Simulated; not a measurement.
Problem. Charge is removed step by step from the 6p3/2 level of the bohrium ion Bh+, starting from [Hg] 5f14 6p(1/2: 2, 3/2: 4) 6d4 7s2. Code: a radial shooting solver on a logarithmic mesh with Libxc functionals. Model: Dirac Kohn-Sham, PBE, spin-unpolarised, spherical densities, point nucleus; open shells fill j = l - 1/2 first. At the starting occupation the eigenvalue is -46.391 eV. Estimate the energy to remove one whole electron from this level, the eigenvalue at the end, and how far E(n) bends from a straight line.

Solution. Delta-SCF 52.562 eV; final eigenvalue -58.930 eV; the deviation from the straight line is -1.569 eV at 0.5 electron removed, the largest on the grid computed. Slater's transition state (half an electron removed) gives 52.512 eV. Integrating minus the eigenvalue over the occupation (Janak's theorem) gives 52.562 eV. The mean slope of the eigenvalue, de/dn, is 12.5 eV per electron.

Cost: 11 timed runs behind this needed 0.21 to 0.22 s of wall time each (median 0.22 s), on one thread (processor not recorded).
